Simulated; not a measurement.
Results of a calculation; reference values are marked as such.
Kinetic energies: the exact non-interacting value of the Kohn-Sham orbitals and orbital-free approximations, in hartree. Species: Zn [Ar] 3d10 4s2; Rb4+ [Ar] 3d10 4s2 4p3; Rn3+ [Hg] 6p3; As3+ [Ar] 3d10 4s2; Ac3+ [Rn]. Level of theory: non-relativistic Kohn-Sham, PBE, spin-polarised, spherical densities, point nucleus (a radial shooting solver on a logarithmic mesh with Libxc functionals). Every spin shell is full or empty, so the densities are truly spherical. Functionals are evaluated on that one density, not self-consistently.

functional           Zn     Rb4+     Rn3+     As3+     Ac3+
exact           1777.93  2933.74  21863.7  2232.13  23720.0
Thomas-Fermi     1665.0   2762.7    20881   2096.0    22666
TF + vW          2542.4   4113.8    28435   3163.9    30767
TF + vW/9        1762.5   2912.9    21720   2214.7    23566
TF + vW/5        1840.5   3032.9    22392   2309.6    24286
APBEK            1777.7   2937.2    21877   2233.5    23735
Perdew 92        1762.7   2913.1    21722   2214.9    23568
Thakkar          1768.2   2919.6    21692   2220.8    23532
LKT              2192.9   3568.7    25253   2736.1    27349
DePristo-Kress   1774.6   2931.6    21823   2229.4    23676
Ernzerhof        1769.3   2922.9    21764   2222.8    23613

Cost: 5 timed runs behind this took 0.26 to 0.44 s of wall time each (median 0.28 s), on one thread (processor not recorded).
